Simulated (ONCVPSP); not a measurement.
## Building the ONCV potential for Po (PBE, scalar-relativistic).

* Element: polonium (Po)
* Generator: ONCVPSP 4.0.1
* Type: optimised norm-conserving Vanderbilt (ONCV)
* Functional: PBE
* Relativity: scalar-relativistic
* Frozen core: [Xe] 4f14 5d10
* Valence charge: 6
* Reference configuration: 6s2 6p4
* Partial waves: 6s: rc 1.95 bohr, ncon 4, nbas 8, qcut 3 1/bohr, 3 projectors, debl 1.9 Ha; 6p: rc 2.00 bohr, ncon 4, nbas 7, qcut 3.7 1/bohr, 3 projectors, debl 0.5 Ha; d scattering state at 0.47 Ha: rc 1.85 bohr, ncon 4, nbas 8, qcut 6 1/bohr, 2 projectors, debl 1.8 Ha
* Local potential: polynomial inside 1.65 bohr (lpopt 4, dvloc0 6 Ha)
* Core correction: Teter function, fcfact 3.5, rcfact 1.3

All-electron outer shells of the reference configuration (PBE, scalar-relativistic, ld1.x):

| shell | level (eV) | outermost node (bohr) | outermost maximum (bohr) |
| --- | --- | --- | --- |
| 5p | -106.19 | 0.47 | 0.83 |
| 5d | -33.23 | 0.50 | 0.99 |
| 6s | -16.91 | 0.96 | 1.79 |
| 6p | -5.62 | 1.11 | 2.30 |

(1) Is a potential produced?

## Answers

(1) No. ONCVPSP 4.0.1 stopped with "optimize: ERROR ps0norm > uunorm, code will stop": the continuity conditions at rc already need more norm inside rc than the all-electron wave has, so norm conservation cannot be met. It happened in the d channel.

Timing: the ONCVPSP run behind this lasted 2.9 s of wall time on one thread (processor not recorded).
